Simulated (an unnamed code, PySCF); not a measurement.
C4H10BrGa (SMILES C[CH2][Ga]([Br])[CH2]C), singlet, geometry from GFN2-xTB (such geometries of metal compounds can be far from the true shape), with bond 6-3 at 1.4 times its length. Base run: CASSCF(4,5)/STO-3G run with PySCF.

Input for PySCF:
```python
from pyscf import gto, scf, mcscf
import numpy

mol = gto.M(
    atom='''
Ga   -0.09151144    0.13475116   -0.45676038
Br    0.04431272   -0.16406154    1.84047835
C     1.11866915   -1.14166338   -1.56032559
C     1.89910082   -2.09345442   -0.65285910
H     1.80633683   -0.54091104   -2.16730006
H     0.24123094   -1.93266615   -2.54040066
H     1.22151547   -2.70954013   -0.05715797
H     2.53988600   -1.53898621    0.03669660
H     2.53130199   -2.75811674   -1.24246296
C    -1.40570915    1.63715420   -1.02195614
C    -1.49241622    1.81052348   -2.53816596
H    -1.08293049    2.57440087   -0.54843312
H    -2.39577548    1.40455527   -0.60662799
H    -1.83846127    0.89289707   -3.01663162
H    -0.51739739    2.06226504   -2.95858635
H    -2.18836132    2.60961026   -2.79644717
''',
    basis='sto-3g',
    verbose=4,
)

mf = scf.RHF(mol)
mf.kernel()
mc = mcscf.CASSCF(mf, 5, 4)
mc.fix_spin_(ss=0.0)
mc.kernel()
occ = numpy.linalg.eigvalsh(mc.fcisolver.make_rdm1(mc.ci, mc.ncas, mc.nelecas))[::-1]
ss = mc.fcisolver.spin_square(mc.ci, mc.ncas, mc.nelecas)[0]
print('natural occupations', occ.round(4), ' <S^2>', round(ss, 4))
```

Programs used: unnamed code, PySCF; a row that names a program was run with it.

Each row names what was changed in the base input (with any setting that the change needs).

| change | ΔE vs base (kcal/mol) | natural occupations | <S^2> of the state | outcome |
|---|---|---|---|---|
| base | 0.000 | 1.96 1.01 0.99 0.04 0.00 | 0.00 | converged |
| state_average = 2 states | - | - | - | not converged |
| code = unnamed | 0.009 | - | - | converged |
| code = unnamed; correction = SC-NEVPT2, all electrons | -121.2 | - | - | converged |
| active space = 2 electrons, 3 orbitals | - | - | - | not converged |
| start = MP2 natural orbitals | (withheld) | (withheld) | 0.00 | converged |
| orbitals = fixed (CASCI); correction = SC-NEVPT2 | -112.1 | 2.00 2.00 0.00 0.00 0.00 | 0.00 | converged |
| active space = 6 electrons, 7 orbitals | - | - | - | not converged |
| solver = newton | 0.085 | 1.96 1.01 0.99 0.04 0.00 | 0.00 | converged |
| correction = SC-NEVPT2 | (withheld) | 1.96 1.01 0.99 0.04 0.00 | 0.00 | converged |
| conv_tol = 1e-5 | 0.355 | 1.96 1.01 0.99 0.04 0.00 | 0.00 | converged |

**Question.** Fill in the missing entries.

**Answer.** 
- start = MP2 natural orbitals, ΔE vs base (kcal/mol): 23.73
- start = MP2 natural orbitals, natural occupations: 1.96 1.91 0.09 0.04 0.00
- correction = SC-NEVPT2, ΔE vs base (kcal/mol): -159.0

The base run ends on an open-shell singlet (occupations 1.01 and 0.99), and every ΔE is measured from it. That is unusual for a C–H bond stretched only this far, and in a minimal basis it should not be taken for the real molecule's ground state. The MP2 start ends on a different, essentially closed-shell solution. The SC-NEVPT2 value holds for this run only: PySCF gives -159.0 and the unnamed code -121.2 kcal/mol, although their CASSCF energies agree to 0.009 kcal/mol.

Active orbitals are taken around the Fermi level unless the row says otherwise; CASSCF can end in different local minima, and two programs can end on different orbitals. State-averaged rows give the lowest state.
